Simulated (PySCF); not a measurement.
Species: C5H12Si.
Cartesian coordinates in Å at the PBE0-D3(BJ)/def2-SVP level; atoms count from 1:
```xyz
18
C5H12Si angstrom
C     -0.9008   -2.0602   -0.4674
C     -1.1136   -0.6086   -0.7424
C     -0.6007    0.4341   -0.0663
C     -0.9020    1.8463   -0.4753
C      0.3345    0.2902    1.1047
Si     2.1396    0.1825    0.5422
H     -1.8512   -2.5600   -0.2119
H     -0.5084   -2.5773   -1.3589
H     -0.1952   -2.2431    0.3547
H     -1.7687   -0.3769   -1.5910
H     -1.3971    2.3961    0.3435
H      0.0240    2.3996   -0.7086
H     -1.5536    1.8849   -1.3596
H      0.1171   -0.6071    1.7055
H      0.2398    1.1537    1.7841
H      3.0637    0.1645    1.7201
H      2.4895    1.3575   -0.3143
H      2.3544   -1.0651   -0.2518
```

Level: CAM-B3LYP/def2-SVPD in PySCF, non-relativistic, on one gas-phase PBE0-D3(BJ)/def2-SVP geometry that isn't relaxed in the solvent. The solvent is an IEF-PCM continuum (van der Waals radii × 1.2), and excitations are vertical TDDFT with non-equilibrium linear response and a frozen core. Only the electrostatic response of the medium enters.

Gas-phase singlets (H = HOMO, L = LUMO):

```csv
state,E (eV),λ (nm),f,leading configurations
S1,6.199,200,0.006,H→L 84%
S2,6.641,187,0.425,"H→L+1 76%, H→L+2 12%"
S3,6.941,179,0.024,"H→L+2 42%, H→L+4 30%"
S4,7.122,174,0.017,"H→L+4 55%, H→L+3 16%"
S5,7.193,172,0.010,"H→L+3 66%, H→L+2 13%"
```

Problem. How does the list change in chloroform (ε = 4.711)?

Solution. 
```json
{"state": "S1", "E (eV)": "6.201", "λ (nm)": "200", "f": "0.008", "leading configurations": "H→L 79%", "change by rank (eV)": "+0.002"}
{"state": "S2", "E (eV)": "6.500", "λ (nm)": "191", "f": "0.553", "leading configurations": "H→L+1 70%, H→L+2 20%", "change by rank (eV)": "-0.141"}
{"state": "S3", "E (eV)": "6.958", "λ (nm)": "178", "f": "0.015", "leading configurations": "H→L+2 44%, H→L+4 20%", "change by rank (eV)": "+0.017"}
{"state": "S4", "E (eV)": "7.146", "λ (nm)": "173", "f": "0.036", "leading configurations": "H→L+4 67%, H→L+2 11%", "change by rank (eV)": "+0.024"}
{"state": "S5", "E (eV)": "7.211", "λ (nm)": "172", "f": "0.010", "leading configurations": "H→L+3 80%", "change by rank (eV)": "+0.018"}
```

Problem. How do the frontier levels move from gas to chloroform?

Solution. 
```json
{"orbital": "LUMO+2", "gas (eV)": "1.77", "solvent (eV)": "1.84", "change (eV)": "+0.07", "Löwdin shares, gas": "Si6 27 %, C3 10 %, C2 9 %, H17 8 %", "Löwdin shares, solvent": "Si6 26 %, C3 12 %, C2 11 %, H17 8 %"}
{"orbital": "LUMO+1", "gas (eV)": "1.47", "solvent (eV)": "1.53", "change (eV)": "+0.06", "Löwdin shares, gas": "Si6 24 %, C2 15 %, C3 15 %, H16 9 %", "Löwdin shares, solvent": "Si6 26 %, C2 14 %, C3 13 %, H16 9 %"}
{"orbital": "LUMO", "gas (eV)": "1.14", "solvent (eV)": "1.25", "change (eV)": "+0.11", "Löwdin shares, gas": "Si6 27 %, C4 8 %, C5 8 %, C1 7 %", "Löwdin shares, solvent": "Si6 29 %, C4 8 %, C1 7 %, C5 7 %"}
{"orbital": "HOMO", "gas (eV)": "-7.80", "solvent (eV)": "-7.73", "change (eV)": "+0.07", "Löwdin shares, gas": "C2 32 %, C3 28 %, C5 8 %, C1 7 %", "Löwdin shares, solvent": "C2 32 %, C3 28 %, C5 8 %, C1 7 %"}
{"orbital": "HOMO-1", "gas (eV)": "-10.51", "solvent (eV)": "-10.41", "change (eV)": "+0.10", "Löwdin shares, gas": "C5 18 %, Si6 16 %, C3 14 %, H16 12 %", "Löwdin shares, solvent": "C5 19 %, Si6 14 %, C3 14 %, H16 11 %"}
{"orbital": "HOMO-2", "gas (eV)": "-10.72", "solvent (eV)": "-10.66", "change (eV)": "+0.06", "Löwdin shares, gas": "Si6 34 %, H18 31 %, C5 10 %, H16 6 %", "Löwdin shares, solvent": "Si6 33 %, H18 30 %, C5 10 %, H16 6 %"}
{"orbital": "HOMO-3", "gas (eV)": "-10.86", "solvent (eV)": "-10.79", "change (eV)": "+0.07", "Löwdin shares, gas": "Si6 31 %, H17 24 %, C5 21 %, C3 5 %", "Löwdin shares, solvent": "Si6 30 %, H17 25 %, C5 21 %, C3 5 %"}
```

The HOMO–LUMO gap goes from 8.94 to 8.98 eV.

Timing: of two timed runs behind this (TDDFT CAM-B3LYP/def2-SVPD; inputs of 18 atoms), the shorter took 45 s of wall time and the longer 1.7 min, on one thread of Arm Neoverse V1. The hosts were shared with other jobs.
